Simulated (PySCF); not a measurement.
Several orderings of computed values.

Each SMILES stands for a single optimised conformer of the isolated species, non-relativistic unless stated; the electronic structure was computed with PySCF and density fitting.

The conformers computed, where there is a choice (atom-mapped SMILES and torsion angles):
- `[F:1][C@@H:2]1[O:3][C@@H:4]([O:5][SiH3:6])[SiH2:7]1`: O3–C4–O5–Si6 8°
- `[O:1]=[CH:2][C@@:3]1([SiH3:4])[CH2:5][C@H:6]1[CH2:7][OH:8]`: O1–C2–C3–Si4 5°, C5–C6–C7–O8 -99°, H–O8–C7–C6 58°
- `[CH3:1][C@@H:2]([CH:3]=[O:4])[C:5](=[O:6])[CH2:7][SiH3:8]`: C1–C2–C3–O4 -159°, C1–C2–C5–O6 -19°, C2–C5–C7–Si8 -89°
- `[CH3:1][C:2](=[S:3])[C:4]1=[CH:5][Si@@H:6]([NH:7][SiH3:8])[CH:9]=[CH:10]1`: C1–C2–C4–C5 0°, C5–Si6–N7–Si8 -169°
- `[CH3:1]/[C:2]([CH2:3][C:4]([Cl:5])([Cl:6])[Cl:7])=[C:8]1\[CH2:9][SiH2:10]1`: C1–C2–C3–C4 93°, C2–C3–C4–Cl5 59°
- `[CH3:1][O:2][Si@@:3]([NH2:4])([OH:5])[N:6]([SiH3:7])[SiH3:8]`: C1–O2–Si3–N4 -62°, O2–Si3–N6–Si7 -167°, H–N4–Si3–O2 177°, H–N4–Si3–O2 -51°, H–O5–Si3–O2 170°
- `[SiH3:1][NH:2][SiH2:3][S:4][c:5]1[cH:6][cH:7][cH:8][cH:9][cH:10]1`: Si1–N2–Si3–S4 176°, N2–Si3–S4–C5 -170°, Si3–S4–C5–C6 -22°
- `[OH:1][c:2]1[cH:3][cH:4][c:5]([SiH2:6])[cH:7][cH:8]1`: H–O1–C2–C3 180°

The conformers of `C[C@@H]1COCC(=O)[SiH2]1` and `CN[Si@@H](N)[Si](O)(O)[SiH3]` aren't listed.

**Question.** Rank by lowest singlet excitation, lowest first (TDDFT CAM-B3LYP/def2-SVPD at GFN2-xTB geometries).
A. `F[C@@H]1O[C@@H](O[SiH3])[SiH2]1`
B. `O=C[C@@]1([SiH3])C[C@H]1CO`
C. `C[C@@H]1COCC(=O)[SiH2]1`
D. `C[C@@H](C=O)C(=O)C[SiH3]`

**Answer.** C (3.27 eV), D (4.12 eV), B (4.43 eV), A (6.05 eV).

**Question.** By how much do the two ends of that ranking differ?

**Answer.** By 2.78 eV, between `F[C@@H]1O[C@@H](O[SiH3])[SiH2]1` and `C[C@@H]1COCC(=O)[SiH2]1`.

**Question.** Rank by HOMO energy, highest first (PBE0/pcSseg-1 at GFN2-xTB geometries).
A. `CC(=S)C1=C[Si@@H](N[SiH3])C=C1`
B. `CO[Si@@](N)(O)N([SiH3])[SiH3]`
C. `C(/C(C)=C1\[SiH2]C1)C(Cl)(Cl)Cl`
D. `CN[Si@@H](N)[Si](O)(O)[SiH3]`

**Answer.** A (-6.39 eV), D (-6.68 eV), B (-7.14 eV), C (-7.26 eV).

**Question.** By how much do the two ends of that ranking differ?

**Answer.** By 0.87 eV, between `CC(=S)C1=C[Si@@H](N[SiH3])C=C1` and `C/C(CC(Cl)(Cl)Cl)=C1\C[SiH2]1`.

**Question.** Rank by HOMO–LUMO gap, lowest first (PBE0/pcSseg-1 at GFN2-xTB geometries).
A. `C/C(CC(Cl)(Cl)Cl)=C1\C[SiH2]1`
B. `[SiH3]N[SiH2]Sc1ccccc1`
C. `CN[Si@@H](N)[Si](O)(O)[SiH3]`
D. `CC(=S)C1=C[Si@@H](N[SiH3])C=C1`
E. `CO[Si@@](N)(O)N([SiH3])[SiH3]`

**Answer.** D (3.47 eV), B (5.95 eV), C (6.10 eV), A (6.36 eV), E (7.23 eV).

**Question.** By how much do the two ends of that ranking differ?

**Answer.** By 3.76 eV, between `CO[Si@@](N)(O)N([SiH3])[SiH3]` and `CC(=S)C1=C[Si@@H](N[SiH3])C=C1`.

**Question.** Rank by dipole moment, lowest first (PBE0/pcSseg-1 at GFN2-xTB geometries).
A. `CC(=S)C1=C[Si@@H](N[SiH3])C=C1`
B. `CO[Si@@](N)(O)N([SiH3])[SiH3]`
C. `c1ccccc1S[SiH2]N[SiH3]`
D. `C/C(CC(Cl)(Cl)Cl)=C1\C[SiH2]1`

**Answer.** C (0.75 D), B (1.70 D), D (2.16 D), A (2.92 D).

**Question.** By how much do the two ends of that ranking differ?

**Answer.** By 2.17 D, between `CC(=S)C1=C[Si@@H](N[SiH3])C=C1` and `[SiH3]N[SiH2]Sc1ccccc1`.

**Question.** Rank by lowest triplet excitation (Tamm–Dancoff), lowest first (TDA CAM-B3LYP/def2-SVPD at GFN2-xTB geometries).
A. `O=C[C@@]1([SiH3])C[C@H]1CO`
B. `F[C@@H]1O[C@@H](O[SiH3])[SiH2]1`
C. `C[C@@H]1COCC(=O)[SiH2]1`
D. `C[C@@H](C=O)C(=O)C[SiH3]`

**Answer.** C (2.65 eV), D (3.52 eV), A (3.86 eV), B (5.36 eV).

**Question.** By how much do the two ends of that ranking differ?

**Answer.** By 2.71 eV, between `F[C@@H]1O[C@@H](O[SiH3])[SiH2]1` and `C[C@@H]1COCC(=O)[SiH2]1`.

**Question.** Rank by smallest rotational constant, lowest first (GFN2-xTB).
A. `CC(=S)C1=C[Si@@H](N[SiH3])C=C1`
B. `C/C(CC(Cl)(Cl)Cl)=C1\C[SiH2]1`
C. `CO[Si@@](N)(O)N([SiH3])[SiH3]`
D. `F[C@@H]1O[C@@H](O[SiH3])[SiH2]1`
E. `Oc1ccc([SiH2])cc1` [radical]

**Answer.** A (0.314 GHz), B (0.411 GHz), C (0.733 GHz), E (0.835 GHz), D (0.972 GHz).

**Question.** By how much do the two ends of that ranking differ?

**Answer.** By 0.658 GHz, between `F[C@@H]1O[C@@H](O[SiH3])[SiH2]1` and `CC(=S)C1=C[Si@@H](N[SiH3])C=C1`.

Run times: 10 timed runs behind this (inputs of 14 to 21 atoms) took 49 s to 3.3 min of wall time each (median 1.8 min), on one thread of various Arm Neoverse and Intel Xeon processors. Of these: PBE0/pcSseg-1 NMR shielding (5 runs, 19 to 21 atoms), 81 s to 2.8 min each; TDDFT CAM-B3LYP/def2-SVPD (4 runs, 14 to 18 atoms), 49 s to 3.3 min each. Each time covers all that its run computed. The hosts were shared with other jobs, which can slow a run.
